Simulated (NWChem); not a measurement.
```tsv
	SMILES	formula	geometry optimised at
A	[SnH][SH]	SnH2S, singlet	PBE0/def2-SVP
B	BrB(N)N	BN2H4Br	PBE0/def2-SVP
C	[OH][GeH3]	GeH4O	PBE0/def2-SVP
D	[SiH2](/C=C\F)Cl	C2H4ClFSi	PBE-D3(BJ)/def2-SVP
```

**Question.** Rank by vertical ionisation energy (ΔSCF), lowest first, as NWChem gives it at B3LYP/def2-SVPD; def2 core potentials past Kr. Flexible species stand in one conformer each, which need not be the lowest.

**Answer.** A (9.05 eV), B (9.69 eV), D (10.18 eV), C (10.95 eV)
